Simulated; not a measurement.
Consider the isomerisation: `CO[SiH2]OC` → `C[SiH2]C(O)O`.

Isolated molecules relaxed with PBE0-D4/def2-TZVP; ΔE leaves out vibrations. CBS: MP2 limit from def2 TZ/QZ plus the TZ coupled-cluster correction, frozen cores. Functionals use def2-TZVPP. One conformer a species, not always the lowest.

`CO[SiH2]OC`:

```xyz
13

C     0.690    1.649   -1.171
O    -0.072    0.472   -1.312
Si    0.324   -0.950   -0.604
O     0.224   -0.917    1.029
C    -0.990   -0.769    1.731
H     1.761    1.456   -1.299
H     0.372    2.359   -1.937
H     0.536    2.104   -0.187
H    -0.646   -1.922   -1.162
H     1.741   -1.288   -0.880
H    -0.820   -1.043    2.773
H    -1.774   -1.418    1.324
H    -1.344    0.266    1.694
```

`C[SiH2]C(O)O`:

```xyz
13

C     0.637   -0.109   -1.864
Si    0.599   -0.702   -0.094
C    -0.346    0.567    0.977
O    -0.232    0.180    2.320
O    -1.695    0.677    0.573
H     1.087   -0.858   -2.519
H    -0.376    0.093   -2.218
H     1.219    0.811   -1.955
H     1.974   -0.909    0.434
H    -0.165   -1.979    0.015
H     0.055    1.578    0.825
H    -0.663    0.848    2.864
H    -2.094   -0.197    0.642
```

```csv
level,ΔE (kJ/mol)
PBE-D4,146.4
PBE,147.0
MP2/def2-TZVPP,177.3
SCS-MP2/def2-QZVPP,186.0
```

(1) What does CCSD(T)/CBS give? (Estimate.)

Largest T1 diagnostic among the species: 0.011.

Results:

(1) The calculation gave: +173.0 kJ/mol. The listed levels differ from it by -26.6, -26.0, 4.3, 13.0 kJ/mol.

From PBE to PBE0 (25 % exact exchange), in def2-TZVPP and without D4, ΔE moves by +9.7 kJ/mol. In def2-TZVPP, CCSD(T) changes the Hartree–Fock value by −36.6 kJ/mol (the triples alone add −5.1 kJ/mol) and MP2 changes it by −32.4 kJ/mol.

CCSD(T)/CBS has its own doubt, a few kJ/mol and more with outer-core shells, so smaller differences from it don't rank the levels.

Wall times of runs on species here (13 atoms): PBE-D4/def2-TZVPP single point (2 runs), 1.9 to 2.9 s each; PBE0-D4/def2-TZVPP single point (2 runs), 2.5 to 3.3 s each; MP2/def2-QZVPP single point (2 runs), 21 to 27 s each; PBE0-D4/def2-TZVP relaxation (2 runs), 22 to 53 s each; CCSD(T)/def2-TZVPP single point (2 runs), 2 to 2.5 min each; PBE0-D4/def2-TZVP vibrational analysis, 3.4 min. They ran on 4 threads of Intel Xeon Platinum 8259CL or Intel Xeon Platinum 8488C. The hosts were shared, so the times are rough. The program was a development build.
